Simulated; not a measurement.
Ideal-gas functions of ClH3SSeSi (`S[SiH](Cl)[SeH]`) at 298.15 K and 1 bar, from a frequency run at PBE0-D4/def2-TZVP.

Molar mass 177.59 g/mol, point group C1 (symmetry number 1), electronic degeneracy 1, moments of inertia 205.992, 412.28, 583.836 u Å². Harmonic wavenumbers (cm⁻¹, unscaled): 117, 142, 191, 201, 243, 369, 529, 565, 619, 732, 782, 832, 2250, 2443, 2703.

Use S(trans) = R[1.5 ln M + 2.5 ln T − 1.1517]; rotational temperatures θ = 24.2544 K / I; S(rot) = R[ln(√π/σ · √(T³/θAθBθC)) + 1.5]; for each mode x = 1.438777 ν̃/T, S = R[x/(eˣ − 1) − ln(1 − e⁻ˣ)] and H = RT x/(eˣ − 1); 1 cm⁻¹ = 0.0119627 kJ/mol; R = 8.31446 J/(mol·K).

Problem. By hand: the entropy, in J/(mol·K).

Solution. Translation 173.5. Rotation: θ = 0.1177, 0.0588, 0.0415 K, giving 122.2. Vibration, mode by mode: 13.18, 11.62, 9.28, 8.89, 7.45, 4.54, 2.47, 2.15, 1.75, 1.13, 0.93, 0.76, 0.00, 0.00, 0.00, in all 64.1. Electronic 0.0. Sum 359.8 J/(mol·K).

Problem. By hand: H − E and G − E in kJ/mol, counted from the electronic energy.

Solution. Zero-point energy ½ × 12718 × 0.0119627 = 76.1; thermal vibration 10.8; translation, rotation and pV give 4 RT = 9.9. H − E = 96.8 kJ/mol, and G − E = 96.8 − 298.15 × 359.8/1000 = -10.5 kJ/mol.

Vibration gives 18 % of the entropy, 24.8 J/(mol·K) of it from the modes under 150 cm⁻¹: soft modes count most, and the harmonic formula is weakest for them. The sum counts one conformer and one mirror image; others add a mixing term.

Wall-clock times of runs on this molecule (7 atoms): PBE0-D4/def2-TZVP relaxation, 23 s; PBE0-D4/def2-TZVP vibrational analysis, 2 min. They ran on 4 threads of Arm Neoverse V2. The hosts were shared, and the program was a development build.
